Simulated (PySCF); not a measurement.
H$_{6}$AlP, singlet, geometry from GFN2-xTB (such geometries of metal compounds can be far from the true shape).

Here is a job for PySCF.
```python
from pyscf import gto, scf, dft, solvent

mol = gto.Mole()
mol.atom = '''
    Al    0.55326020    1.01887753    0.71778948
    H     1.56267141   -0.06604583    1.26732492
    H     1.03340680    1.93587076   -0.45521414
    H    -0.62532286    1.46549649    1.64008998
    P    -0.51058897   -0.80591906   -0.61411169
    H     0.58135661   -1.33626371   -1.27722723
    H    -1.43998354   -1.26896666   -1.53279049
    H    -0.64567660   -1.88671303    0.23822923
'''
mol.basis = '6-31g'
mol.verbose = 4
mol.build()

mf = dft.RKS(mol)
mf.xc = 'pbe'
mf = mf.PCM()
mf.with_solvent.method = 'IEF-PCM'
mf.with_solvent.eps = 78.3553
mf.with_solvent.vdw_scale = 1.0
mf.kernel()
mf.analyze()
```

Task: What does this run give for the HOMO-LUMO gap, dipole moment, nuclear repulsion energy, number of basis functions, HOMO energy, total energy?

Result: 
```
Property                           Result
-------------------------  --------------
HOMO-LUMO gap                     6.36 eV
dipole moment                      5.79 D
nuclear repulsion energy       88.2774 Eh
number of basis functions              38
HOMO energy                      -6.70 eV
total energy               -586.955012 Ha
```
